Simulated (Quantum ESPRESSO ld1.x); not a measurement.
Q: The mean radii <r> (bohr) of the occupied orbitals of an atom or ion are listed with their occupations. Calculated with ld1.x of Quantum ESPRESSO 7.5: scalar-relativistic Kohn-Sham, LDA (Slater exchange, Gunnarsson-Lundqvist correlation), spin-unpolarised, spherical densities, point nucleus.

orbital  occ.      <r>
1s          2  0.01278
2s          2  0.05366
2p          6  0.05066
3s          2   0.1386
3p          6   0.1439
3d         10   0.1312
4s          2   0.2988
4p          6   0.3240
4d         10   0.3353
4f         14   0.3275
5s          2   0.6123
5p          6   0.6921
5d         10   0.8044
6s          2    1.342
6p          6    1.682
5f          7    1.230
7s          2    3.768
6d          1    3.131

Name the element and its charge.

A: Z = 96, curium, charge 0: Cm in [Rn] 5f7 6d1 7s2. The 1s radius gives Z: for a bare nucleus <r> = (2 gamma + 1)/(2Z) with gamma = sqrt(1 - (Z/c)^2), 0.01264 bohr for Z = 96, and screening makes it slightly larger (0.01278 here). The occupations add up to 96, and the charge is Z minus that.

Run time: the calculation behind this took 1.9 s of wall time on one thread (processor not recorded).
